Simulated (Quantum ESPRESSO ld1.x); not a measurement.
Trend from K3+ to Fr3+: ionisation energy by Delta-SCF between NIST ground configurations, and size. Method: scalar-relativistic Kohn-Sham, PW91, spin-unpolarised, spherical densities, point nucleus; computed with ld1.x of Quantum ESPRESSO 7.5.

species,configuration,IE (eV),NIST (eV),kind,outermost,<r> outermost (bohr),r at 0.001 e/bohr^3 (bohr)
K3+,[Ne] 3s2 3p4,63.118,60.92,semi-emp.,3p,1.29,2.90
Rb3+,[Ar] 3d10 4s2 4p4,53.664,52.2,semi-emp.,4p,1.57,3.22
Cs3+,[Kr] 4d10 5s2 5p4,45.257,43,theory,5p,1.92,3.61
Fr3+,[Hg] 6p4,42.111,39,theory,6p,2.07,3.76

Reference values: NIST Atomic Spectra Database (exp. = measured, semi-emp. = semi-empirical, theory = theoretical value adopted there). Spin polarisation and multiplet splitting are left out, so open shells lie too high by an amount that depends on their filling. Spin-orbit splitting is averaged out at the scalar-relativistic level.

Beside tabulated values, note that spin-unpolarised runs miss the spin-polarisation part of the exchange energy of open shells, and scalar-relativistic runs lack spin-orbit coupling.

Cost: 8 timed runs behind this took 1.4 to 2.2 s of wall time each (median 1.6 s), on one thread (processor not recorded).
